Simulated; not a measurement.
Mulliken charges of `B[SiH2]C=N` from ωB97M-V/def2-TZVPP (PBE0-D4/def2-TZVP geometry).

| atom | x (Å) | y (Å) | z (Å) | charge (e) |
| --- | --- | --- | --- | --- |
| B1 | -1.240 | 1.225 | -0.841 | -0.161 |
| Si2 | -0.447 | -0.500 | -0.193 | 0.128 |
| C3 | 1.359 | -0.298 | 0.353 | -0.137 |
| N4 | 1.830 | -0.577 | 1.497 | -0.208 |
| H5 | -0.583 | 1.964 | -1.514 | 0.095 |
| H6 | -2.369 | 1.542 | -0.611 | 0.099 |
| H7 | -0.484 | -1.418 | -1.374 | -0.019 |
| H8 | -1.163 | -1.150 | 0.942 | -0.029 |
| H9 | 2.074 | 0.111 | -0.373 | 0.107 |
| H10 | 1.106 | -0.949 | 2.116 | 0.124 |

By hand: the dipole of these point charges (1 e Å = 4.8032 D).

Σ q r = (-0.312, 0.193, -0.232) e Å, of length 0.434 e Å = 2.08 D.

How does the dipole of the full density compare? (An estimate is asked.)

The calculation gave: (-0.364, 0.064, -0.193) e Å, 2.00 D; the point charges give 1.04 times that, at 19° from its direction.

Point charges leave out the atoms' own dipoles, such as those of lone pairs, and Mulliken's split depends on the basis, so the two needn't agree.

Wall-clock times of runs on this molecule (10 atoms): PBE0-D4/def2-TZVPP single point, 2.6 s; B97M-V/def2-TZVPP single point, 10 s; wB97M-V/def2-TZVPP single point, 11 s; PBE0-D4/def2-TZVP relaxation, 77 s; PBE0-D4/def2-TZVP vibrational analysis, 2 min. They ran on 2 threads of Arm Neoverse V2. The hosts were shared, and the program was a development build.
